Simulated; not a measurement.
Results of a calculation; reference values are marked as such.
All-electron atom: Mt in [Hg] 5f14 6p5 6d7 7s2 6f1 (a chosen configuration; the ground configuration is not known).

Level of theory: Dirac Kohn-Sham, Wu-Cohen GGA, spin-unpolarised, spherical densities, finite nucleus; open shells fill j = l - 1/2 first; Fermi nuclear charge, rms radius 6.02 fm (estimated from 0.836 A^(1/3) + 0.57 fm) (a radial shooting solver on a logarithmic mesh with Libxc functionals).

Energy parts (eV):
total: -1195832.74
kinetic: 1656720.31
electron-nucleus: -3264251.12
Hartree: 429712.05
exchange-correlation: -18013.98

Orbitals (lengths in bohr, moments of r in powers of bohr; <r^-3> diverges for s and p1/2; r(90%) holds 90 % of the orbital's charge):
orbital  occ.  eigenvalue (eV)  r(90%)     <r^-3>
1s1/2       2        -177779.3  0.0196          -
2s1/2       2        -35644.18  0.0684          -
2p1/2       2        -34694.80  0.0579          -
2p3/2       4        -25398.46  0.0751      66690
3s1/2       2        -9476.598   0.167          -
3p1/2       2        -9013.213   0.159          -
3p3/2       4        -6780.209   0.190      17880
3d3/2       4        -6049.451   0.168       3234
3d5/2       6        -5654.629   0.177       2204
4s1/2       2        -2665.109   0.345          -
4p1/2       2        -2440.104   0.343          -
4p3/2       4        -1811.201   0.402       5170
4d3/2       4        -1458.974   0.399      909.9
4d5/2       6        -1354.438   0.415      598.4
4f5/2       6        -891.3027   0.399      161.2
4f7/2       8        -860.9147   0.406      146.8
5s1/2       2        -674.4668   0.675          -
5p1/2       2        -575.5631   0.693          -
5p3/2       4        -399.7173   0.812       1437
5d3/2       4        -255.2172   0.882      225.5
5d5/2       6        -229.9365   0.920      145.0
5f5/2       6         -62.3070    1.16      27.22
5f7/2       8         -57.3706    1.20      24.25
6s1/2       2        -121.1555    1.41          -
6p1/2       2         -87.1661    1.53          -
6p3/2       3         -53.1953    1.89      258.2
6d3/2       4         -15.7126    2.68      23.57
6d5/2       3         -13.1900    2.89      14.01
6f5/2       1          -0.4248    23.9  0.0005894
7s1/2       2         -14.9584    3.60          -

The highest occupied level is 6f5/2 at -0.425 eV. The electron density at the nucleus is 2.672e+07 e/bohr^3. The density falls to 0.001 e/bohr^3 at r = 4.21 bohr.

Empty levels of this run are not shown, since the potential may be unsettled where no density lies.

The run behind this took 0.48 s (wall time) on one thread (processor not recorded).
